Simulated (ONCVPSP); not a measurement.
**Pseudopotential generation for Fe: ONCV, LDA (Perdew-Wang 92), scalar-relativistic.**

| Property | Result |
| --- | --- |
| Element | Fe (Z = 26) |
| Generator | ONCVPSP 4.0.1 |
| Type | optimised norm-conserving Vanderbilt (ONCV) |
| Functional | LDA (Perdew-Wang 92) |
| Relativity | scalar-relativistic |
| Frozen core | [Ne] |
| Valence charge | 16 |
| Reference configuration | 3s2 3p6 3d7 4s1 |
| Partial waves | 3s+4s: rc 1.60 bohr, ncon 4, nbas 7, qcut 6.3 1/bohr, 3 projectors, debl 1.1 Ha; 3p: rc 1.20 bohr, ncon 5, nbas 8, qcut 10 1/bohr, 2 projectors, debl 2.1 Ha; 3d: rc 1.25 bohr, ncon 3, nbas 8, qcut 10.6 1/bohr, 1 projector |
| Local potential | polynomial inside 0.90 bohr (lpopt 5, dvloc0 1 Ha) |
| Core correction | polynomial model core, fcfact 0.4 |

Results:

```
Cutoffs needed             : 48 Ha and 55 Ha (the cutoffs (Ha) at which the residual kinetic energy of the hardest occupied pseudo-wave falls to 1 and 0.1 mHa per electron)
Ghost test                 : no bound ghost flagged; no localised positive-energy state flagged
Configuration tests        : 1 of 4 tests not solved or not reliable
rms error of d²Exc/dni dnj : 3.45 mHa without and 1.23 mHa with the model core
```

Generation and tests took about 4 s on one core of a shared server CPU.
